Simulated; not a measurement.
Ideal-gas functions of `[CH3][SnH]([F])[Cl]` at 800 K and 1 bar, from a frequency run at PBE0-D4/def2-TZVP.

Molar mass 189.2 g/mol, point group C1 (symmetry number 1), electronic degeneracy 1, moments of inertia 121.174, 221.26, 281.864 u Å². Harmonic wavenumbers (cm⁻¹, unscaled): 58, 121, 148, 154, 376, 539, 554, 568, 623, 783, 791, 1231, 1445, 1447, 1975, 3076, 3178, 3182.

Use S(trans) = R[1.5 ln M + 2.5 ln T − 1.1517]; rotational temperatures θ = 24.2544 K / I; S(rot) = R[ln(√π/σ · √(T³/θAθBθC)) + 1.5]; for each mode x = 1.438777 ν̃/T, S = R[x/(eˣ − 1) − ln(1 − e⁻ˣ)] and H = RT x/(eˣ − 1); 1 cm⁻¹ = 0.0119627 kJ/mol; R = 8.31446 J/(mol·K).

Question: By hand: the entropy, in J/(mol·K).

Answer: Translation 194.8. Rotation: θ = 0.2002, 0.1096, 0.0861 K, giving 126.7. Vibration, mode by mode: 27.11, 21.01, 19.34, 19.02, 11.72, 8.89, 8.68, 8.49, 7.79, 6.12, 6.05, 3.22, 2.38, 2.37, 1.11, 0.22, 0.18, 0.18, in all 153.9. Electronic 0.0. Sum 475.4 J/(mol·K).

Question: By hand: H − E and G − E in kJ/mol, counted from the electronic energy.

Answer: Zero-point energy ½ × 20249 × 0.0119627 = 121.1; thermal vibration 55.5; translation, rotation and pV give 4 RT = 26.6. H − E = 203.2 kJ/mol, and G − E = 203.2 − 800 × 475.4/1000 = -177.1 kJ/mol.

Vibration gives 32 % of the entropy, 67.5 J/(mol·K) of it from the modes under 150 cm⁻¹: soft modes count most, and the harmonic formula is weakest for them. The sum counts one conformer and one mirror image; others add a mixing term.

Wall-clock times of runs on this molecule (8 atoms): PBE0-D4/def2-TZVP relaxation, 14 s; PBE0-D4/def2-TZVP vibrational analysis, 67 s. They ran on 4 threads of Intel Xeon Platinum 8488C. The hosts were shared, so the times are rough. The program was a development build.
